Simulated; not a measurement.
Which is lower?

The two ends of one reaction step of CH7AlO2, closed shell (PBE0-D4/def2-TZVP).

A:

Al1  (-0.268, 0.117, -0.508)
C2  (1.560, 0.308, 0.111)
O3  (-0.915, -1.324, -1.141)
O4  (-1.267, 1.488, -0.552)
H5  (-1.164, -0.125, 1.874)
H6  (-1.190, -0.844, 1.662)
H7  (1.667, 1.187, 0.752)
H8  (2.251, 0.435, -0.729)
H9  (1.897, -0.566, 0.674)
H10  (-0.413, -2.130, -1.244)
H11  (-2.157, 1.455, -0.900)
(Å)

B:

Al1  (-1.327, -0.255, -0.238)
C2  (1.495, 0.357, 0.795)
O3  (-0.817, -1.464, -1.317)
O4  (-1.538, 1.312, -0.839)
H5  (1.238, -0.052, 1.771)
H6  (-1.735, -0.554, 1.249)
H7  (2.534, 0.689, 0.801)
H8  (0.860, 1.217, 0.573)
H9  (1.388, -0.412, 0.026)
H10  (-0.734, -2.384, -1.074)
H11  (-1.363, 1.548, -1.748)
(Å)

Basis: def2-TZVPP; cores frozen in the correlated methods. B3LYP uses VWN-RPA correlation.

Problem. Which structure is lower at CCSD(T), and by how much? (An estimate is asked for; the value comes from the calculation.)

Solution. By the calculation: B, by 6.57 kcal/mol (electronic energy, against the other). By their contacts, A is a complex of CH₅AlO₂ ([CH3][Al]([OH])[OH]) + H₂ and B is a complex of AlH₃O₂ ([OH][AlH][OH]) + CH₄.

All methods give the same order:

```tsv
method	E(B) − E(A) (kcal/mol)
SPW92	-5.66
PBE-D4	-5.57
BLYP-D4	-6.22
r2SCAN-D4	-5.74
B97M-V	-9.53
PBE0-D4	-6.27
B3LYP-D4	-6.84
r2SCAN0-D4	-6.27
BHLYP-D4	-7.92
CAM-B3LYP-D4	-7.35
wB97X-V	-6.92
wB97M-V	-6.20
B2PLYP	-6.84
PBE-QIDH	-6.41
RPA on PBE	-7.07
HF	-10.73
MP2	-5.59
CCSD	-7.24
CCSD(T)	-6.57
```

The T1 diagnostic stays at or below 0.012.

Labels in which every atom is bracketed show which atoms are joined, not bond orders.

For scale, one of the runs: CCSD(T)/def2-TZVPP, 233 basis functions (an equivalent command: `dft run in.yaml --threads 4`). The run took 79 s on 4 CPU threads (shared host), with 4.2 GiB of host memory at its peak.
